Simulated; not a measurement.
Calculated with an electronic-structure code (gas phase, PBE0-D4/def2-TZVP geometries, no zero-point term in ΔE). CBS: MP2 limit from def2 TZ/QZ plus the TZ coupled-cluster correction, frozen cores. This one scheme is used for every species. DFT in def2-TZVPP. B3LYP here is the variant with VWN-RPA as its local correlation; programs differ in this. HSE06 is defined as in plane-wave codes. Each species was taken in one conformer, which may not be the lowest.

`C[SiH2][SiH](F)F` + `C=N` → `C=N[SiH2]C` + `F[SiH2]F`  (cleavage of the Si–Si bond)

```csv
level,ΔE (kJ/mol),difference from CCSD(T)/CBS
LDA (SPW92),-38.4,13.2
PBE-D4,-31.7,19.9
revPBE-D4,-33.7,17.9
BLYP-D4,-45.2,6.4
r2SCAN-D4,-46.8,4.8
PBE0-D4,-37.7,13.9
B3LYP-D4,-48.8,2.8
r2SCANh-D4,-47.8,3.8
r2SCAN0-D4,-49.4,2.2
HSE06-D4,-37.8,13.8
CAM-B3LYP-D4,-53.4,-1.8
ωB97X-V,-46.9,4.7
ωB97M-V,-53.5,-1.9
PBE-QIDH,-50.8,0.8
PBE,-32.6,19.0
revPBE,-30.6,21.0
BLYP,-45.9,5.7
r2SCAN,-47.0,4.6
PBE0,-38.7,12.9
B3LYP,-50.3,1.3
r2SCANh,-48.2,3.4
r2SCAN0,-49.8,1.8
HSE06,-38.8,12.8
BHLYP,-58.5,-6.9
LC-ωPBE,-42.6,9.0
RPA@PBE/def2-TZVPP,-51.0,0.6
MP2/def2-SVP,-55.6,-4.0
CCSD/def2-SVP,-46.2,5.4
CCSD(T)/def2-SVP,-45.6,6.0
HF/def2-TZVPP,-67.6,-16.0
MP2/def2-TZVPP,-63.1,-11.5
SCS-MP2/def2-TZVPP,-63.0,-11.4
CCSD/def2-TZVPP,-53.1,-1.5
CCSD(T)/def2-TZVPP,-51.8,-0.2
HF/def2-QZVPP,-69.1,-17.5
MP2/def2-QZVPP,-63.4,-11.8
SCS-MP2/def2-QZVPP,-63.3,-11.7
HF/CBS(def2),-69.3,-17.7
MP2/CBS(def2),-62.8,-11.2
CCSD/CBS(def2),-52.9,-1.3
CCSD(T)/CBS,-51.6,0
```

Largest T1 diagnostic among the species: 0.012.

Leaving LDA and LC-ωPBE aside and taking each functional with its dispersion term where it has one, the values, not all of them listed here, spread over 24.0 kJ/mol, from B2PLYP to PBE-D4. LDA lies −5.8 kJ/mol from PBE without D4. At CCSD(T), def2-SVP lies +6.0 kJ/mol from the extrapolated value and def2-TZVPP −0.2 kJ/mol.

CCSD(T)/CBS has its own doubt, a few kJ/mol and more with outer-core shells, so smaller differences from it don't rank the levels.

Wall times of runs on species here (5 to 11 atoms): BLYP-D4/def2-TZVPP single point (4 runs), 0.45 to 1.8 s each on 2 to 4 threads; CCSD(T)/def2-SVP single point (4 runs), 0.3 to 3.2 s each on 2 to 4 threads; LC-wPBE/def2-TZVPP single point (2 runs), 0.55 to 2.5 s each on 4 threads; wB97X-V/def2-TZVPP single point (4 runs), 1.4 to 6.5 s each on 2 to 4 threads; PBE0-D4/def2-TZVP relaxation (4 runs), 2.6 to 20 s each on 2 to 4 threads; PBE0-D4/def2-TZVP vibrational analysis (4 runs), 4.1 s to 2 min each on 2 to 4 threads. They ran on AMD EPYC 9R45 or Arm Neoverse V2 (where recorded). Some hosts were shared, and the program was a development build.
